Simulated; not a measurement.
Pulling on the Zn1–H2 bond in HIZn (SMILES [ZnH][I]) (multiplicity 1 held, fragments rigid). Energies count from the point at 1.531 Å.
Geometry at that point (charge 0, multiplicity 1):
```xyz
3

Zn     0.0000     0.0000    -1.5252
H      0.0000     0.0000    -3.0559
I      0.0000     0.0000     0.9210
```

R- and RO- levels are restricted; in cc, def2 and unpolarised 6-31G sets they are followed outwards from rest. Active spaces are followed from a long bond inwards. Levels need not reach the same state.

Correlated levels freeze the cores. Filled d and f shells under p-block atoms count as core.

Codes used: the program. Each number belongs to the level named beside it. In def2 rows elements past Kr take small-core potentials, without spin–orbit coupling.

R-PBE/def2-TZVPP gives 4.361 eV for the energy at R = 4.898 Å.

How do the other levels lie against it? Give each less PBE: R-r2SCAN/def2-TZVPP, R-B3LYP/def2-TZVPP, R-wB97X-V/def2-TZVPP, R-MP2/def2-TZVPP, R-CCSD(T)/def2-TZVPP, SC-NEVPT2 on CASSCF(2,2)/def2-TZVPP, FIC-MRCISD+Q on CASSCF(2,2)/def2-TZVPP.

R-r2SCAN/def2-TZVPP 0.424; R-B3LYP/def2-TZVPP 0.368; R-wB97X-V/def2-TZVPP 1.654; R-MP2/def2-TZVPP 0.593; R-CCSD(T)/def2-TZVPP -1.469; SC-NEVPT2 on CASSCF(2,2)/def2-TZVPP -1.118; FIC-MRCISD+Q on CASSCF(2,2)/def2-TZVPP -0.979 eV. 4 of 7 lie above PBE; the widest gap is to R-wB97X-V/def2-TZVPP. With the bond pulled this far, restricted CCSD(T) breaks down: its value, below both multireference levels here, is a failure of the method and not the bond's true energy.

Doubts at one or more of the structures used: a restricted determinant that unrestricted orbitals would lower (R-PBE/def2-TZVPP, R-r2SCAN/def2-TZVPP, R-B3LYP/def2-TZVPP, R-wB97X-V/def2-TZVPP, R-MP2/def2-TZVPP, R-CCSD(T)/def2-TZVPP); other coupled-cluster roots lie near (R-CCSD(T)/def2-TZVPP); T1 above 0.05 (R-CCSD(T)/def2-TZVPP).
